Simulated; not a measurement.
Reaction (atomization): `C=C[SiH]1CN1` → 3 C• + 7 H• + N• + Si•

Gas-phase electronic energies from the program, PBE0-D4/def2-TZVP geometries. CBS: MP2 limit from def2 TZ/QZ plus the TZ coupled-cluster correction, frozen cores. This one scheme is used for every species, atoms too. DFT in def2-TZVPP. No spin–orbit coupling; open shells (•) take unrestricted orbitals. Spin–orbit coupling would lower the free atoms: a little for C, Si. Each species was taken in one conformer, which may not be the lowest.

`C=C[SiH]1CN1`:

Z-matrix (Å, degrees):
```
Si
C 1 1.850
N 1 1.716 2 121.1
C 1 1.833 2 119.6 3 -58.3
H 1 1.480 2 112.7 3 145.2
C 2 1.331 1 123.5 3 -1.9
H 2 1.089 1 118.4 3 178.4
H 3 1.009 1 127.3 2 4.3
H 4 1.087 1 124.6 2 -151.8
H 4 1.090 1 116.6 2 -0.3
H 6 1.086 2 121.8 1 -0.7
H 6 1.086 2 122.2 1 179.3
```

```tsv
level	ΔE (kJ/mol)
B2PLYP	4538.8
HF/CBS(def2)	3293.2
```

What does CCSD(T)/CBS give? (Estimate.)

Computed: +4578.4 kJ/mol. The listed levels differ from it by -39.6, -1285.2 kJ/mol.

Largest T1 diagnostic among the species: 0.012.

In def2-TZVPP, CCSD(T) changes the Hartree–Fock value by +1168.4 kJ/mol (the triples alone add +74.2 kJ/mol) and MP2 changes it by +1233.4 kJ/mol; breaking electron pairs costs correlation energy, which Hartree–Fock lacks. The D4 term adds +39.8 kJ/mol with B3LYP and +20.9 kJ/mol with PBE0; it sums over pairs of atoms, weighted by their polarisabilities, and B3LYP, whose exchange is more repulsive, gets the larger term.

B3LYP here is the variant with VWN-RPA as its local correlation; programs differ in this.

For atomizations the MP2-based limit and the directly extrapolated one differ by several kJ/mol either way, and by 10 to 25 for some Ge, Se and Sn compounds, so smaller differences from it don't rank the levels.

Wall-clock times of runs on species here (12 atoms): PBE0-D4/def2-TZVPP single point, 2.3 s; PBE0-D4/def2-TZVP relaxation, 60 s; CCSD(T)/def2-TZVPP single point, 87 s. They ran on 4 threads of Intel Xeon Platinum 8488C. The hosts were shared with other jobs. The program was a development build.
